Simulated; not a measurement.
cis-Mn(CN)2(en)2 (C₆H₁₆MnN₆). The state is a doublet with charge 0. Geometry PBE-D4/def2-SVP; atoms count from 1.

Cartesian coordinates in Å:
```
C -1.637 -1.561 -0.844
C -0.465 -1.568 1.776
C -1.545 1.494 -1.553
C -1.921 1.899 -0.133
C 2.487 -1.057 -0.118
C 2.346 -0.301 1.198
Mn -0.367 -0.546 0.163
N -2.456 -1.974 -1.601
N -0.290 -2.113 2.819
N -0.260 0.749 -1.513
N -1.939 0.676 0.688
N 1.213 -1.756 -0.367
N 1.154 0.582 1.117
H 0.534 1.410 -1.570
H -0.206 0.158 -2.356
H -1.511 2.382 -2.222
H -2.307 0.787 -1.944
H -1.156 2.592 0.285
H -2.891 2.447 -0.133
H -2.765 0.097 0.468
H -1.986 0.879 1.696
H 1.107 -2.565 0.266
H 1.149 -2.126 -1.324
H 3.366 -1.740 -0.077
H 2.666 -0.345 -0.954
H 2.146 -1.026 2.015
H 3.281 0.253 1.437
H 1.417 1.494 0.704
H 0.836 0.780 2.076
```

Single mean-field runs in def2-TZVP are fitted with def2-universal-jkfit. Another isomer (doublet) lies 0.46 eV lower at PBE0-D4/def2-TZVP; other spin states weren't run for this one.

Question: Estimate the Mulliken populations from the PBE0/def2-TZVP orbitals of the program.

Answer: 
| atom | charge (e) | spin (α − β) | d electrons |
| --- | --- | --- | --- |
| C1 | -0.48 | -0.06 | – |
| C2 | -0.48 | -0.06 | – |
| C3 | -0.18 | 0.00 | – |
| C4 | -0.12 | 0.00 | – |
| C5 | -0.12 | 0.00 | – |
| C6 | -0.18 | 0.00 | – |
| Mn7 | 0.27 | 1.11 | 5.90 |
| N8 | -0.15 | 0.04 | – |
| N9 | -0.15 | 0.04 | – |
| N10 | -0.38 | -0.02 | – |
| N11 | -0.37 | -0.02 | – |
| N12 | -0.37 | -0.02 | – |
| N13 | -0.38 | -0.02 | – |
| H14 | 0.22 | 0.00 | – |
| H15 | 0.27 | 0.00 | – |
| H16 | 0.13 | 0.00 | – |
| H17 | 0.18 | 0.00 | – |
| H18 | 0.10 | 0.00 | – |
| H19 | 0.13 | 0.00 | – |
| H20 | 0.27 | 0.00 | – |
| H21 | 0.26 | 0.00 | – |
| H22 | 0.27 | 0.00 | – |
| H23 | 0.26 | 0.00 | – |
| H24 | 0.13 | 0.00 | – |
| H25 | 0.10 | 0.00 | – |
| H26 | 0.18 | 0.00 | – |
| H27 | 0.13 | 0.00 | – |
| H28 | 0.22 | 0.00 | – |
| H29 | 0.27 | 0.00 | – |
Mulliken values depend strongly on the basis.

Question: Where does the spin sit?

Answer: Summed by element: C -0.13, Mn 1.11, N 0.01, H 0.00, of 1 unpaired in all. Largest on single atoms: Mn7 1.11, C2 -0.06, C1 -0.06.

Question: And the Mayer bond orders between heavy atoms (over 0.3)?

Answer: C1–Mn7 0.76 (1.91 Å); C2–Mn7 0.76 (1.91 Å); Mn7–N10 0.38 (2.12 Å); Mn7–N11 0.44 (2.06 Å); Mn7–N12 0.44 (2.06 Å); Mn7–N13 0.38 (2.12 Å); C1–N8 2.92 (1.19 Å); C2–N9 2.92 (1.19 Å); C3–C4 1.02 (1.52 Å); C3–N10 0.99 (1.49 Å); C4–N11 0.96 (1.47 Å); C5–C6 1.02 (1.52 Å); C5–N12 0.96 (1.47 Å); C6–N13 0.99 (1.49 Å).
